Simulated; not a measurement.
Input:
A basis named .json is the Basis Set Exchange file of that set.

Input:
```yaml
crystal:
  periodic: [false, false, false]
  atoms:
    - {symbol: C, position_ang: [-0.09534627, 1.33111814, 0.01210732]}
    - {symbol: C, position_ang: [-1.15115099, 0.32887739, -0.51642207]}
    - {symbol: S, position_ang: [-0.00769884, -1.07353584, 0.23359474]}
    - {symbol: C, position_ang: [1.08230038, 0.36502231, -0.12213402]}
    - {symbol: H, position_ang: [-0.18230125, 1.60497330, 1.08577572]}
    - {symbol: H, position_ang: [-0.00473891, 2.26771602, -0.56254106]}
    - {symbol: H, position_ang: [-2.06591090, 0.35397813, 0.10241114]}
    - {symbol: H, position_ang: [1.42919648, 0.31009034, -1.15886004]}
    - {symbol: H, position_ang: [1.93211740, 0.48970859, 0.55439091]}
basis:
  gaussian:
    orbitals: aug-cc-pV_D+d_Z.json
total_charge: -1
magnetization: {spin_polarized: false}
correlation: {method: ccsd_t, electrons: outside_noble_gas}
```

Task: Which total energy does the run end on?

Result: -514.62368 Eh (CCSD(T)/aug-cc-pV(D+d)Z). The basis has 146 functions. The run takes roughly 22 core-seconds.

It need not be the lowest isomer of its formula. Whether it binds its extra electron was not tested at this geometry.
